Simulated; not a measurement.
A nudged elastic band was laid between two geometries of ClH$_{3}$S$_{2}$Si (7 atoms, charge 0, multiplicity 1).

Theory: RKS PBE0-D4/def2-SVP.

- movable images: 5
- climbing image: yes
- spring: 5.0 eV/Å²
- optimiser: quadratic models (default)
- start path: IDPP
- force threshold: 0.05 eV/Å
- iteration limit: 60
- end points: relaxed

Initial state:

```xyz
7
Properties=species:S:1:pos:R:3
S -1.641 1.241 -0.804
S 0.218 0.533 -1.461
Si 0.909 -0.221 0.420
Cl -0.254 -1.811 1.044
H -2.305 0.063 -0.892
H 2.297 -0.704 0.181
H 0.837 0.831 1.466
```

Final state:

```xyz
7
Properties=species:S:1:pos:R:3
S -0.173 1.701 -1.359
S -0.670 -0.337 -1.350
Si 0.385 -0.676 0.493
Cl 0.189 -2.683 0.940
H -1.262 2.150 -0.687
H 1.825 -0.349 0.334
H -0.233 0.125 1.584
```

**Question.** What changes between the two ends?

**Answer.** No bond is made or broken. The dihedral S1–S2–Si3–H7 goes from -54 to 62°.

**Question.** Give the energies along the band, and the barrier.

**Answer.** The forces met the threshold. The highest image is number 3 of 0 to 6, 0.131 eV above the first end and 0.098 eV above the last; the last end lies 0.033 eV above the first. A vibrational analysis at the climbing image gives one clearly imaginary mode, 64i cm⁻¹: a first-order saddle point.

```
image  path coordinate (Å)  energy (eV)  dihedral S1–S2–Si3–H7 (°)
    0                 0.00        0.000                        -54
    1                 0.62        0.033                        -35
    2                 1.24        0.094                        -15
    3                 1.85        0.131                          8
    4                 2.41        0.113                         27
    5                 2.97        0.064                         46
    6                 3.53        0.033                         62
```

**Question.** What is the geometry of the highest image?

**Answer.** 
```xyz
7
Properties=species:S:1:pos:R:3:forces:R:3
S -1.054 1.742 -1.065 0.00 0.03 0.00
S -0.088 -0.062 -1.478 0.01 0.00 -0.02
Si 0.767 -0.516 0.454 0.00 0.00 0.01
Cl 0.219 -2.428 1.015 0.00 0.00 0.01
H -2.276 1.232 -0.781 -0.01 -0.02 0.01
H 2.253 -0.506 0.378 0.00 0.00 -0.01
H 0.240 0.469 1.432 0.00 0.00 0.00
```

**Question.** What are the harmonic wavenumbers there?

**Answer.** 64i, 153, 169, 272, 482, 513, 558, 573, 697, 847, 883, 929, 2255, 2279, 2680 cm⁻¹.

The run took 110 s on 1 thread of Intel(R) Xeon(R) Processor @ 2.70GHz (shared host), peak memory 0.2 GiB.
